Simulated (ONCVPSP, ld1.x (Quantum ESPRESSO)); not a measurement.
# Hardness and transferability of assorted potentials

Generated with ld1.x 7.5 (TM, RRKJ, ultrasoft, PAW), atompaw 4.2 or ONCVPSP 4.0.1. The cutoff is in Ry: for ld1.x and atompaw files where the sum of valence levels is converged to 10 mRy in a Bessel basis, for ONCV files where the hardest occupied wave has 1 mHa per electron of residual kinetic energy. The error is the largest all-electron minus pseudo excitation energy over each file’s own four to seven test configurations (ionisations up to +4, promotions, holes and added fractions of an electron), all of which were solved. The labels leave out finer settings (local radius, basis sizes, second energies), which also bear on the numbers. Spin-polarised tests are not counted. The rows are a selection from randomly drawn settings: files with unsolved tests, undetermined cutoffs or missed reference levels are left out.

```tsv
element	potential	cutoff (Ry)	largest error (meV)	bound ghosts
S	ultrasoft, PBEsol, non-relativistic, rc 0.75/0.75/0.80 (spd), local smoothed, core correction no, reference 2s2 2p6 3s2 3p3	260	+279	none
Ar	ONCV, PBE, scalar-relativistic, rc 0.70/0.70 (sp), local smoothed, core correction yes, reference 2s2 2p6 3s2 3p6, qcut 19.4/17, projectors 2/2	268	+13	none
Lu	ONCV, LDA (Perdew-Zunger), scalar-relativistic, rc 2.36/2.54/2.80/1.36 (spdf), local smoothed, core correction no, reference 4f14 5s2 5p6 5d1 6s1.5, qcut 6/6.3/4.9/13.8, projectors 2/2/2/3	165	-74	none
Tl	TM, PBE, fully relativistic, rc 2.25/2.60 (sp), local s, core correction no, reference 6s1.5 6p1.5	18	+154	none
```

**Question.** Fill in the row for Fr: ONCV, PBEsol, fully relativistic, rc 2.95/3.60/3.15 (spd), local smoothed, core correction yes, reference 6s2 6p6 7s1, qcut 3.6/3.9/3.1, projectors 2/3/2.

**Answer.** cutoff 9 Ry, largest error -33 meV, bound ghosts: none.

**Question.** Fill in the row for Ti: PAW, revPBE, scalar-relativistic, rc 3.00/4.05/1.80 (spd), local smoothed, core correction yes, reference 3d2 4s1.5 4p0.

**Answer.** cutoff 30 Ry, largest error +182 meV, bound ghosts: none.

**Question.** Fill in the row for Ba: ONCV, PBE, fully relativistic, rc 3.15/3.05/3.20 (spd), local smoothed, core correction yes, reference 5s2 5p6 6s1.5, qcut 3.8/5.3/3.3, projectors 2/2/3.

**Answer.** cutoff 14 Ry, largest error +4.1 meV, bound ghosts: none.

Timing: 7 timed runs behind this took 3.3 to 18 s of wall time each (median 6.1 s), on one thread (processor not recorded).
